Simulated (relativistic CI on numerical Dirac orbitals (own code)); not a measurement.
## Forbidden lines of Fl⁵⁵⁺

Method of calculation: Dirac-Coulomb-Breit CI, separate exchange-only KLI orbitals for each configuration, QED by a radiative potential, unscaled Slater integrals (own radial code, finite nucleus).

CI space (outside the closed core [Ar] 3d10): 4s2.4p6.4d10.4f13, 4s2.4p6.4d9.4f14, 4s2.4p6.4d10.4f12.5s, 4s2.4p6.4d10.4f11.5s2, 4s2.4p5.4d10.4f14, 4s2.4p6.4d10.4f12.5p, 4s2.4p6.4d10.4f11.5s.5p, 4s2.4p6.4d9.4f13.5s, 4s2.4p6.4d9.4f12.5s2, 4s2.4p6.4d10.4f12.5d, 4s2.4p6.4d10.4f11.5s.5d, 4s2.4p6.4d8.4f14.5s, 4s.4p6.4d10.4f14, 4s2.4p6.4d9.4f13.5p, 4s2.4p6.4d10.4f12.5f, 4s2.4p6.4d8.4f14.5p. Levels of other configurations are missing.

```
λ vac (Å)                                Lower                                 Upper  Type   A (s⁻¹)  E lower (eV)  E upper (eV)
   226.59     4s2.4p6.4d10.4f12.5s 4H_13/2 [3]     4s2.4p6.4d10.4f12.5s 2I_13/2 [18]    M1  1.92e+05       444.352       499.070
   235.90     4s2.4p6.4d10.4f12.5s 4P_3/2 [20]      4s2.4p6.4d10.4f12.5s 2S_1/2 [27]    M1  1.14e+06       502.522       555.079
   235.92     4s2.4p6.4d10.4f12.5s 2H_11/2 [4]     4s2.4p6.4d10.4f12.5s 2I_11/2 [19]    M1  1.81e+05       446.741       499.295
   243.45     4s2.4p6.4d10.4f12.5s 2P_1/2 [21]      4s2.4p6.4d10.4f12.5s 2S_1/2 [27]    M1  5.91e+05       504.151       555.079
   251.67  4s2.4p6.4d10.4f11.5s2 4I°_15/2 [65]   4s2.4p6.4d10.4f11.5s2 2K°_15/2 [99]    M1  4.58e+05       905.929       955.193
   257.59  4s2.4p6.4d10.4f11.5s2 2H°_11/2 [67]  4s2.4p6.4d10.4f11.5s2 2I°_11/2 [105]    M1  2.87e+05       915.103       963.234
   260.74      4s2.4p6.4d10.4f12.5s 2D_3/2 [8]      4s2.4p6.4d10.4f12.5s 2P_1/2 [21]    M1  3.63e+05       456.599       504.151
   265.29     4s2.4p6.4d10.4f12.5s 4F_5/2 [14]      4s2.4p6.4d10.4f12.5s 2D_3/2 [24]    M1  9.10e+05       490.427       537.162
   266.61      4s2.4p6.4d10.4f12.5s 2D_5/2 [7]      4s2.4p6.4d10.4f12.5s 4P_3/2 [20]    M1  3.73e+05       456.018       502.522
   278.48    4s2.4p6.4d10.4f12.5s 4H_11/2 [10]      4s2.4p6.4d10.4f12.5s 2H_9/2 [23]    M1  9.97e+05       486.423       530.944
   282.25  4s2.4p6.4d10.4f11.5s2 4I°_13/2 [90]  4s2.4p6.4d10.4f11.5s2 4I°_11/2 [124]    M1  1.60e+06       946.544       990.470
   282.44      4s2.4p6.4d10.4f12.5s 4F_9/2 [5]      4s2.4p6.4d10.4f12.5s 2F_7/2 [15]    M1  4.37e+05       446.939       490.837
   283.44  4s2.4p6.4d10.4f11.5s2 2H°_11/2 [67]   4s2.4p6.4d10.4f11.5s2 4G°_9/2 [101]    M1  6.60e+05       915.103       958.845
   288.98     4s2.4p6.4d10.4f12.5s 4H_9/2 [11]      4s2.4p6.4d10.4f12.5s 4H_7/2 [22]    M1  9.35e+05       486.475       529.378
   289.69     4s2.4p6.4d10.4f12.5s 2H_11/2 [4]      4s2.4p6.4d10.4f12.5s 2G_9/2 [13]    M1  8.51e+04       446.741       489.540
   291.04      4s2.4p6.4d10.4f12.5s 4F_9/2 [5]      4s2.4p6.4d10.4f12.5s 2G_9/2 [13]    M1  3.53e+05       446.939       489.540
   291.19   4s2.4p6.4d10.4f11.5s2 2G°_9/2 [66]    4s2.4p6.4d10.4f11.5s2 4F°_7/2 [98]    M1  7.71e+05       912.314       954.892
   292.79      4s2.4p6.4d10.4f12.5s 2F_7/2 [6]      4s2.4p6.4d10.4f12.5s 2F_7/2 [15]    M1  9.44e+04       448.490       490.837
   294.37        4s2.4p6.4d10.4f13 2F°_7/2 [1]         4s2.4p6.4d10.4f13 2F°_5/2 [2]    M1  5.97e+05         0.000        42.118
   294.71     4s2.4p6.4d10.4f12.5s 4H_13/2 [3]     4s2.4p6.4d10.4f12.5s 4H_11/2 [10]    M1  8.79e+05       444.352       486.423
   295.65      4s2.4p6.4d10.4f12.5s 2F_7/2 [6]      4s2.4p6.4d10.4f12.5s 4F_5/2 [14]    M1  6.02e+05       448.490       490.427
   296.00      4s2.4p6.4d10.4f12.5s 4F_9/2 [5]      4s2.4p6.4d10.4f12.5s 4F_7/2 [12]    M1  1.91e+05       446.939       488.825
   298.55      4s2.4p6.4d10.4f12.5s 2D_5/2 [7]      4s2.4p6.4d10.4f12.5s 4P_5/2 [16]    M1  4.86e+05       456.018       497.546
   298.86      4s2.4p6.4d10.4f12.5s 2D_3/2 [8]      4s2.4p6.4d10.4f12.5s 4F_3/2 [17]    M1  4.93e+05       456.599       498.085
   299.45     4s2.4p6.4d10.4f12.5s 2G_9/2 [13]      4s2.4p6.4d10.4f12.5s 2H_9/2 [23]    M1  2.50e+05       489.540       530.944
   300.63   4s2.4p6.4d10.4f11.5s2 2D°_5/2 [70]   4s2.4p6.4d10.4f11.5s2 4D°_7/2 [108]    M1  2.70e+05       924.801       966.043
   305.27  4s2.4p6.4d10.4f11.5s2 4I°_15/2 [65]   4s2.4p6.4d10.4f11.5s2 4I°_13/2 [90]    M1  1.05e+06       905.929       946.544
   305.73     4s2.4p6.4d10.4f12.5s 4F_7/2 [12]      4s2.4p6.4d10.4f12.5s 4H_7/2 [22]    M1  1.41e+05       488.825       529.378
   306.35   4s2.4p6.4d10.4f11.5s2 2D°_5/2 [70]   4s2.4p6.4d10.4f11.5s2 4D°_3/2 [107]    M1  7.48e+05       924.801       965.272
   307.18   4s2.4p6.4d10.4f11.5s2 2G°_9/2 [66]    4s2.4p6.4d10.4f11.5s2 2H°_9/2 [95]    M1  5.07e+05       912.314       952.676
   307.39      4s2.4p6.4d10.4f12.5s 2F_7/2 [6]      4s2.4p6.4d10.4f12.5s 4F_7/2 [12]    M1  2.82e+05       448.490       488.825
   312.03     4s2.4p6.4d10.4f12.5s 2H_11/2 [4]      4s2.4p6.4d10.4f12.5s 4H_9/2 [11]    M1  7.72e+05       446.741       486.475
   313.60      4s2.4p6.4d10.4f12.5s 4F_9/2 [5]      4s2.4p6.4d10.4f12.5s 4H_9/2 [11]    M1  2.45e+04       446.939       486.475
   314.01      4s2.4p6.4d10.4f12.5s 4F_9/2 [5]     4s2.4p6.4d10.4f12.5s 4H_11/2 [10]    M1  3.02e+04       446.939       486.423
   317.28     4s2.4p6.4d10.4f12.5s 4F_3/2 [17]      4s2.4p6.4d10.4f12.5s 2D_3/2 [24]    M1  3.46e+05       498.085       537.162
   317.43  4s2.4p6.4d10.4f11.5s2 2H°_11/2 [67]   4s2.4p6.4d10.4f11.5s2 2H°_11/2 [97]    M1  2.21e+05       915.103       954.161
   321.69     4s2.4p6.4d10.4f12.5s 2F_7/2 [15]      4s2.4p6.4d10.4f12.5s 4H_7/2 [22]    M1  8.41e+04       490.837       529.378
   326.41      4s2.4p6.4d10.4f12.5s 2F_7/2 [6]      4s2.4p6.4d10.4f12.5s 4H_9/2 [11]    M1  3.48e+04       448.490       486.475
   329.98  4s2.4p6.4d10.4f11.5s2 2H°_11/2 [67]    4s2.4p6.4d10.4f11.5s2 2H°_9/2 [95]    M1  2.21e+05       915.103       952.676
   338.20   4s2.4p6.4d10.4f11.5s2 2F°_7/2 [71]   4s2.4p6.4d10.4f11.5s2 2F°_5/2 [109]    M1  5.27e+05       929.536       966.197
   339.62   4s2.4p6.4d10.4f11.5s2 2F°_7/2 [71]   4s2.4p6.4d10.4f11.5s2 4D°_7/2 [108]    M1  1.94e+05       929.536       966.043
   366.25      4s2.4p6.4d10.4f12.5s 2S_1/2 [9]      4s2.4p6.4d10.4f12.5s 2P_1/2 [21]    M1  1.81e+05       470.298       504.151
   366.52      4s2.4p6.4d10.4f12.5s 2D_3/2 [8]      4s2.4p6.4d10.4f12.5s 4F_5/2 [14]    M1  9.49e+04       456.599       490.427
   377.91      4s2.4p6.4d10.4f12.5s 2D_5/2 [7]      4s2.4p6.4d10.4f12.5s 4F_7/2 [12]    M1  3.81e+04       456.018       488.825
   384.77      4s2.4p6.4d10.4f12.5s 2S_1/2 [9]      4s2.4p6.4d10.4f12.5s 4P_3/2 [20]    M1  1.62e+05       470.298       502.522
```

Terms are leading LS components. Brackets give the number of a level in order of energy, since labels repeat. The list gives strong lines, with weight on those to low levels, among the lowest 200 of 1940 levels, so that lines to higher ones, which can be the strongest, are missing. Levels whose partners in the same complex of configurations lie outside the list can be far off, and so can their lines. Rates are taken at the computed energies, electric ones in the length gauge.

At this charge energies of transitions that change n are usually good to better than 1 %, and those within a shell (Δn = 0) to a few per cent.

LS names give the leading component of a level, which can be under half, so a name can repeat, a term be missing and a line seem to break the LS rules.

The calculation behind this took 1.9 s (wall time) on one thread (processor not recorded).
